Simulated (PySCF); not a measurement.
Isomers of C6H14O2Si, mass 146.076 u with the commonest isotopes. Theory: PBE0-D3(BJ)/def2-SVP geometry optimisation, gas phase (PySCF). One conformer each, none proved a minimum here; rigid rotors.

Question: Order these by radius of gyration √(Σ m r²/M), largest first.
A. `[CH3:1][O:2][SiH:3]([O:4][CH3:5])[CH:6]1[CH2:7][CH2:8][CH2:9]1` with C1–O2–Si3–O4 -54°, O2–Si3–O4–C5 172°, O2–Si3–C6–C7 -46°, Si3–C6–C7–C8 138°, C6–C7–C8–C9 -18°, C7–C8–C9–C6 18°, Si3–C6–C9–C8 -140°
B. `[CH3:1][C:2]([CH3:3])([CH3:4])[CH2:5][C:6](=[O:7])[O:8][SiH3:9]` with C2–C5–C6–O7 78°, C5–C6–O8–Si9 176°
C. `[CH3:1][C:2]([CH3:3])([CH3:4])[SiH:5]1[O:6][CH2:7][CH2:8][O:9]1` with C2–Si5–O6–C7 -131°, Si5–O6–C7–C8 27°, O6–C7–C8–O9 -34°, C7–C8–O9–Si5 25°

Answer: B (2.354 Å), A (2.258 Å), C (2.069 Å).

Question: Order these by rotational constant A, largest first.
A. `[CH3:1][C@@H:2]1[CH2:3][CH2:4][CH2:5][C@@H:6]1[SiH:7]([OH:8])[OH:9]` with C5–C6–Si7–O8 -69°, C6–Si7–O8–H 164°, C6–Si7–O9–H 104°, C1–C2–C3–C4 -154°, C2–C3–C4–C5 2°, C3–C4–C5–C6 24°, C4–C5–C6–Si7 86°
B. `[CH3:1][C:2]([CH3:3])([CH3:4])[CH2:5][C:6](=[O:7])[O:8][SiH3:9]` with C2–C5–C6–O7 78°, C5–C6–O8–Si9 176°
C. `[CH3:1][O:2][SiH:3]([O:4][CH3:5])[CH:6]1[CH2:7][CH2:8][CH2:9]1` with C1–O2–Si3–O4 -54°, O2–Si3–O4–C5 172°, O2–Si3–C6–C7 -46°, Si3–C6–C7–C8 138°, C6–C7–C8–C9 -18°, C7–C8–C9–C6 18°, Si3–C6–C9–C8 -140°
D. `[CH3:1][C:2]([CH3:3])([CH3:4])[SiH:5]1[O:6][CH2:7][CH2:8][O:9]1` with C2–Si5–O6–C7 -131°, Si5–O6–C7–C8 27°, O6–C7–C8–O9 -34°, C7–C8–O9–Si5 25°

Answer: B (2840 MHz), D (2471 MHz), A (1877 MHz), C (1763 MHz).

Question: Order these by rotational constant C, smallest first.
A. `[CH3:1][O:2][SiH:3]([O:4][CH3:5])[CH:6]1[CH2:7][CH2:8][CH2:9]1` with C1–O2–Si3–O4 -54°, O2–Si3–O4–C5 172°, O2–Si3–C6–C7 -46°, Si3–C6–C7–C8 138°, C6–C7–C8–C9 -18°, C7–C8–C9–C6 18°, Si3–C6–C9–C8 -140°
B. `[CH3:1][C@@H:2]1[CH2:3][CH2:4][CH2:5][C@@H:6]1[SiH:7]([OH:8])[OH:9]` with C5–C6–Si7–O8 -69°, C6–Si7–O8–H 164°, C6–Si7–O9–H 104°, C1–C2–C3–C4 -154°, C2–C3–C4–C5 2°, C3–C4–C5–C6 24°, C4–C5–C6–Si7 86°
C. `[CH3:1][C:2]([CH3:3])([CH3:4])[SiH:5]1[O:6][CH2:7][CH2:8][O:9]1` with C2–Si5–O6–C7 -131°, Si5–O6–C7–C8 27°, O6–C7–C8–O9 -34°, C7–C8–O9–Si5 25°
D. `[CH3:1][C:2]([CH3:3])([CH3:4])[CH2:5][C:6](=[O:7])[O:8][SiH3:9]` with C2–C5–C6–O7 78°, C5–C6–O8–Si9 176°

Answer: D (682.8 MHz), A (732.6 MHz), C (927.6 MHz), B (968.9 MHz).

| SMILES | point group | Ia (u·Å²) | Ib (u·Å²) | Ic (u·Å²) | κ | μa (D) | μb (D) | μc (D) |
| --- | --- | --- | --- | --- | --- | --- | --- | --- |
| CO[SiH](OC)C1CCC1 | C1 | 286.72 | 512.78 | 689.87 | -0.51 | 0.40 | 0.89 | 0.48 |
| CC(C)(C)[SiH]1OCCO1 | C1 | 204.50 | 501.18 | 544.84 | -0.90 | 0.23 | 0.01 | 0.78 |
| C[C@@H]1CCC[C@@H]1[SiH](O)O | C1 | 269.25 | 444.31 | 521.58 | -0.63 | 1.38 | 0.76 | 0.79 |
| CC(C)(C)CC(=O)O[SiH3] | C1 | 177.94 | 700.64 | 740.16 | -0.96 | 0.71 | 1.33 | 0.32 |

Timing: 4 timed runs behind this (PBE0-D3(BJ)/def2-SVP geometry optimisation; inputs of 23 atoms) took 3.1 to 7 min of wall time each, on one thread of Arm Neoverse V1 or Arm Neoverse V2 (where recorded). Some hosts were shared with other jobs.
